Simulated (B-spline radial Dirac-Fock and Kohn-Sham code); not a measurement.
**Electron momentum distribution of No⁴⁴⁺: Compton profiles**

System: No⁴⁴⁺, configuration 1s2 2s2 2p6 3s2 3p6 3d10 4s2 4p6 4d10 4f12.

Input of the calculation (task.json; shells as n, l, electrons):

```json
{"items": [{
  "Z": 102,
  "q": 44,
  "cfg": [[1, 0, 2], [2, 0, 2], [2, 1, 6], [3, 0, 2], [3, 1, 6], [3, 2, 10], [4, 0, 2], [4, 1, 6], [4, 2, 10], [4, 3, 12]],
  "A": 259,
  "rrms": 5.8989,
  "do": ["scatter"],
  "s": [0.0, 0.05, 0.1, 0.15, 0.2, 0.25, 0.3, 0.35, 0.4, 0.45, 0.5, 0.6, 0.7, 0.8, 0.9, 1.0, 1.1, 1.2, 1.4, 1.6, 1.8, 2.0, 2.5, 3.0, 3.5, 4.0, 5.0, 6.0],
  "pz": [0, 0.1, 0.2, 0.3, 0.4, 0.5, 0.6, 0.8, 1.0, 1.2, 1.4, 1.6, 1.8, 2.0, 2.5, 3.0, 4.0, 5.0, 7.0, 10.0, 15.0, 20.0, 30.0, 40.0, 60.0, 100.0],
  "hv_scatter": [1000, 2000, 10000, 17479.3, 20000, 50000, 500000, 1000000]
}]}
```

Command: `python xray_run.py task.json out`

The computed values come from an atomic code on a B-spline grid: the impulse approximation on configuration-average Dirac-Fock orbitals. pz is in atomic units of momentum; subshell profiles are per electron, for a selection of subshells; open shells are spread over both j values by their weights.

```
 pz   J total   J 3d3/2   J 3d5/2   J 4s1/2   J 4f7/2
  0     2.131    0.0212    0.0221    0.0936    0.0370
0.8     2.124    0.0212    0.0221    0.0907    0.0370
  1     2.121    0.0212    0.0221    0.0891    0.0370
1.2     2.116    0.0212    0.0221    0.0872    0.0370
1.4     2.110    0.0212    0.0221    0.0851    0.0370
1.6     2.104    0.0212    0.0221    0.0826    0.0370
1.8     2.096    0.0212    0.0221    0.0800    0.0370
  2     2.088    0.0212    0.0221    0.0771    0.0370
2.5     2.063    0.0212    0.0221    0.0692    0.0370
  3     2.031    0.0212    0.0221    0.0607    0.0370
  4     1.947    0.0212    0.0221    0.0439    0.0370
  5     1.837    0.0211    0.0220    0.0297    0.0367
  7     1.552    0.0210    0.0219    0.0140    0.0348
 10     1.096    0.0204    0.0211    0.0107    0.0271
 15    0.5957    0.0172    0.0175   0.00644    0.0118
 20    0.3533    0.0124    0.0121   0.00182   0.00397
 30    0.1485   0.00456   0.00410   0.00104  0.000413
 40   0.07350   0.00143   0.00118  0.000496  5.11e-05
 60   0.02482  0.000153  0.000108  4.86e-05  1.56e-06
100  0.006274  4.79e-06  2.50e-06  2.85e-05    < 1e-6
```

J(0) = 2.131. The 4d5/2 subshell gives the largest part, 14 %.

Mean momentum ⟨p⟩ by subshell (a.u.): 1s1/2 138, 2s1/2 48.9, 2p1/2 62.9, 2p3/2 46.8, 3s1/2 23.8, 3p1/2 28.2, 3p3/2 23.4, 3d3/2 28.1, 3d5/2 26.8, 4s1/2 13.1, 4p1/2 14.8, 4p3/2 13.0, 4d3/2 14.7, 4d5/2 14.2, 4f5/2 15.8, 4f7/2 15.6.
